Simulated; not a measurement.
Two isomers of CH6O2Si2: A = `O[SiH]1OC[SiH2]1`, B = `[SiH3]C1O[SiH2]O1`.

Isolated molecules relaxed with PBE0-D4/def2-TZVP; ΔE leaves out vibrations. CCSD(T)/CBS is the MP2 limit (def2-TZVPP, def2-QZVPP) plus CCSD(T) − MP2 in def2-TZVPP, frozen cores. Functionals use def2-TZVPP. B3LYP here is the variant with VWN-RPA as its local correlation; programs differ in this. One conformer a species, not always the lowest.

Task: Which isomer does CCSD(T)/CBS put lower? Give the gap. (An estimate is asked.)

Result: the program gave: A, by 19.2 kcal/mol.

Task: Give E(B) − E(A) in kcal/mol with PBE0-D4, B3LYP-D4, B2PLYP, HF/def2-TZVPP, r2SCAN-D4, B3LYP, ωB97M-V. (Estimate.)

Result: Computed: PBE0-D4 21.2, B3LYP-D4 18.8, B2PLYP 18.4, HF/def2-TZVPP 13.3, r2SCAN-D4 19.9, B3LYP 18.8, ωB97M-V 18.2. None reverses the order clearly.

Largest T1 diagnostic: 0.014.

From PBE to PBE0 (25 % exact exchange), in def2-TZVPP and without D4, E(B) − E(A) moves by −0.7 kcal/mol. In def2-TZVPP, CCSD(T) changes the Hartree–Fock value by +4.7 kcal/mol (the triples alone add +0.4 kcal/mol) and MP2 changes it by +4.9 kcal/mol.

Wall times of runs on species here (11 atoms): PBE0-D4/def2-TZVPP single point (2 runs), 1.9 to 2.5 s each; PBE0-D4/def2-TZVP vibrational analysis, 85 s. They ran on 4 threads of Arm Neoverse V2 or Intel Xeon 6975P-C. The hosts were shared with other jobs. The program was a development build.
